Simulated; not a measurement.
Na₁₃⁺ (started as a model of: Na13 cuboctahedron). Charge 1, multiplicity 1. Geometry PBE/def2-SVP, basis def2-TZVP.

Cartesian coordinates in Å:
```
Na 3.6016 -1.1470 0.6732
Na 2.2667 0.5810 -2.2888
Na 0.6517 -3.2116 -0.1796
Na -0.3731 -1.7664 -3.3982
Na 2.8866 2.4081 0.8550
Na 1.0890 -1.7886 3.2141
Na 0.3698 1.7625 3.3954
Na -1.0988 1.7857 -3.2163
Na -0.6288 3.2105 0.1654
Na -0.0044 -0.0053 0.0022
Na -2.8809 -2.4036 -0.8494
Na -2.2779 -0.5776 2.2935
Na -3.6015 1.1523 -0.6665
```

```
run  HOMO (eV)  LUMO (eV)
  A      -5.41      -4.42
  B      -5.15      -4.95
  C      -5.45      -4.50
  D      -5.07      -4.78
```

At PBE0/def2-TZVP a triplet of charge 1 lies 0.36 eV below the restricted singlet, each at its own geometry.

Task: The runs used PBE, PBE0, r2SCAN, r2SCAN0. Estimate which is which.

Result: A r2SCAN0 (25 % exact exchange); B PBE (0 % exact exchange); C PBE0 (25 % exact exchange); D r2SCAN (0 % exact exchange). Exact exchange lowers occupied and raises empty levels; among semilocal functionals meta-GGAs tend to open the gap a little, and such runs are hard to tell apart. The gap grows from 0.20 eV (PBE) to 0.99 eV (r2SCAN0). The restricted singlet is unstable towards broken spin symmetry in Hartree–Fock (as tested in another run); at r2SCAN0/def2-TZVP, PBE/def2-TZVP, PBE0/def2-TZVP, r2SCAN/def2-TZVP this wasn't settled.

Wall-clock times with 13 atoms in the input: PBE/def2-TZVP single point, 59 s; r2SCAN/def2-TZVP single point, 2 min; r2SCAN0/def2-TZVP single point, 2.3 min; PBE0/def2-TZVP single point, 3 min. They ran on 4 threads of Intel Xeon at 2.5 GHz. This isn't a like-for-like benchmark. The hosts were shared, so the times are rough. The program was a development build.
